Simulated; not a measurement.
Species: the mendelevium ion Md3+. Configuration: [Rn] 5f(up 6.25, down 5.75) (fractional occupations, a model configuration).

Calculated with a radial shooting solver on a logarithmic mesh with Libxc functionals: non-relativistic Kohn-Sham, r2SCAN, spin-polarised, spherical densities, point nucleus; meta-GGA in the generalised Kohn-Sham scheme; relativity is left out, which matters for an element this heavy.

Energy parts (hartree):
total: -32034.5365
kinetic: 32028.7092
electron-nucleus: -75928.0405
Hartree: 12372.6248
exchange-correlation: -507.8299

Orbitals (lengths in bohr, moments of r in powers of bohr; <r^-3> diverges for s and p1/2):
[
 {"orbital": "1s up", "occ.": "1", "eigenvalue (hartree)": "-4486.453", "<r^-3>": "-", "<1/r>": "100.4", "<r^2>": "0.0002991", "<r>": "0.01496"},
 {"orbital": "1s down", "occ.": "1", "eigenvalue (hartree)": "-4486.453", "<r^-3>": "-", "<1/r>": "100.4", "<r^2>": "0.0002991", "<r>": "0.01496"},
 {"orbital": "2s up", "occ.": "1", "eigenvalue (hartree)": "-794.9881", "<r^-3>": "-", "<1/r>": "23.92", "<r^2>": "0.004559", "<r>": "0.06240"},
 {"orbital": "2s down", "occ.": "1", "eigenvalue (hartree)": "-794.9879", "<r^-3>": "-", "<1/r>": "23.92", "<r^2>": "0.004559", "<r>": "0.06240"},
 {"orbital": "2p up", "occ.": "3", "eigenvalue (hartree)": "-771.3685", "<r^-3>": "37660", "<1/r>": "23.96", "<r^2>": "0.003340", "<r>": "0.05257"},
 {"orbital": "2p down", "occ.": "3", "eigenvalue (hartree)": "-771.3684", "<r^-3>": "37660", "<1/r>": "23.96", "<r^2>": "0.003340", "<r>": "0.05257"},
 {"orbital": "3s up", "occ.": "1", "eigenvalue (hartree)": "-207.5635", "<r^-3>": "-", "<1/r>": "9.509", "<r^2>": "0.02706", "<r>": "0.1542"},
 {"orbital": "3s down", "occ.": "1", "eigenvalue (hartree)": "-207.5574", "<r^-3>": "-", "<1/r>": "9.510", "<r^2>": "0.02706", "<r>": "0.1542"},
 {"orbital": "3p up", "occ.": "3", "eigenvalue (hartree)": "-195.7953", "<r^-3>": "8714", "<1/r>": "9.471", "<r^2>": "0.02458", "<r>": "0.1459"},
 {"orbital": "3p down", "occ.": "3", "eigenvalue (hartree)": "-195.7898", "<r^-3>": "8715", "<1/r>": "9.472", "<r^2>": "0.02458", "<r>": "0.1459"},
 {"orbital": "3d up", "occ.": "5", "eigenvalue (hartree)": "-173.8295", "<r^-3>": "1599", "<1/r>": "9.427", "<r^2>": "0.01845", "<r>": "0.1260"},
 {"orbital": "3d down", "occ.": "5", "eigenvalue (hartree)": "-173.8256", "<r^-3>": "1599", "<1/r>": "9.427", "<r^2>": "0.01845", "<r>": "0.1260"},
 {"orbital": "4s up", "occ.": "1", "eigenvalue (hartree)": "-55.77197", "<r^-3>": "-", "<1/r>": "4.397", "<r^2>": "0.1173", "<r>": "0.3230"},
 {"orbital": "4s down", "occ.": "1", "eigenvalue (hartree)": "-55.77115", "<r^-3>": "-", "<1/r>": "4.397", "<r^2>": "0.1173", "<r>": "0.3230"},
 {"orbital": "4p up", "occ.": "3", "eigenvalue (hartree)": "-50.12878", "<r^-3>": "2364", "<1/r>": "4.321", "<r^2>": "0.1167", "<r>": "0.3211"},
 {"orbital": "4p down", "occ.": "3", "eigenvalue (hartree)": "-50.12765", "<r^-3>": "2364", "<1/r>": "4.321", "<r^2>": "0.1167", "<r>": "0.3211"},
 {"orbital": "4d up", "occ.": "5", "eigenvalue (hartree)": "-39.57631", "<r^-3>": "403.3", "<1/r>": "4.179", "<r^2>": "0.1132", "<r>": "0.3143"},
 {"orbital": "4d down", "occ.": "5", "eigenvalue (hartree)": "-39.57438", "<r^-3>": "403.3", "<1/r>": "4.179", "<r^2>": "0.1132", "<r>": "0.3143"},
 {"orbital": "4f up", "occ.": "7", "eigenvalue (hartree)": "-24.86012", "<r^-3>": "109.2", "<1/r>": "3.972", "<r^2>": "0.1009", "<r>": "0.2954"},
 {"orbital": "4f down", "occ.": "7", "eigenvalue (hartree)": "-24.85606", "<r^-3>": "109.2", "<1/r>": "3.972", "<r^2>": "0.1009", "<r>": "0.2954"},
 {"orbital": "5s up", "occ.": "1", "eigenvalue (hartree)": "-13.06402", "<r^-3>": "-", "<1/r>": "2.087", "<r^2>": "0.4747", "<r>": "0.6524"},
 {"orbital": "5s down", "occ.": "1", "eigenvalue (hartree)": "-13.04790", "<r^-3>": "-", "<1/r>": "2.088", "<r^2>": "0.4746", "<r>": "0.6522"},
 {"orbital": "5p up", "occ.": "3", "eigenvalue (hartree)": "-10.73660", "<r^-3>": "599.2", "<1/r>": "2.000", "<r^2>": "0.5097", "<r>": "0.6745"},
 {"orbital": "5p down", "occ.": "3", "eigenvalue (hartree)": "-10.71994", "<r^-3>": "599.7", "<1/r>": "2.000", "<r^2>": "0.5095", "<r>": "0.6743"},
 {"orbital": "5d up", "occ.": "5", "eigenvalue (hartree)": "-6.59350", "<r^-3>": "88.09", "<1/r>": "1.806", "<r^2>": "0.6084", "<r>": "0.7327"},
 {"orbital": "5d down", "occ.": "5", "eigenvalue (hartree)": "-6.57603", "<r^-3>": "88.15", "<1/r>": "1.807", "<r^2>": "0.6083", "<r>": "0.7326"},
 {"orbital": "6s up", "occ.": "1", "eigenvalue (hartree)": "-2.51819", "<r^-3>": "-", "<1/r>": "0.8757", "<r^2>": "2.399", "<r>": "1.467"},
 {"orbital": "6s down", "occ.": "1", "eigenvalue (hartree)": "-2.51026", "<r^-3>": "-", "<1/r>": "0.8737", "<r^2>": "2.408", "<r>": "1.470"},
 {"orbital": "6p up", "occ.": "3", "eigenvalue (hartree)": "-1.85858", "<r^-3>": "91.11", "<1/r>": "0.7834", "<r^2>": "2.958", "<r>": "1.626"},
 {"orbital": "6p down", "occ.": "3", "eigenvalue (hartree)": "-1.85277", "<r^-3>": "90.46", "<1/r>": "0.7815", "<r^2>": "2.969", "<r>": "1.629"},
 {"orbital": "5f up", "occ.": "6.25", "eigenvalue (hartree)": "-1.65726", "<r^-3>": "14.44", "<1/r>": "1.365", "<r^2>": "1.101", "<r>": "0.9608"},
 {"orbital": "5f down", "occ.": "5.75", "eigenvalue (hartree)": "-1.64091", "<r^-3>": "14.41", "<1/r>": "1.364", "<r^2>": "1.105", "<r>": "0.9624"}
]

The highest occupied level is 5f down at -44.651 eV. Summed over all electrons, <r^2> = 49.81 bohr^2, which gives a Langevin (diamagnetic) susceptibility term of -39.4 x 10^-6 cm^3/mol. Spin moment in Bohr magnetons: 0.5. The electron density at the nucleus is 7.459e+05 e/bohr^3. Virial ratio -V/T = 2.00018. The density falls to 0.001 e/bohr^3 at r = 3.33 bohr.

Timing: the run behind this took 0.26 s of wall time on one thread (processor not recorded).
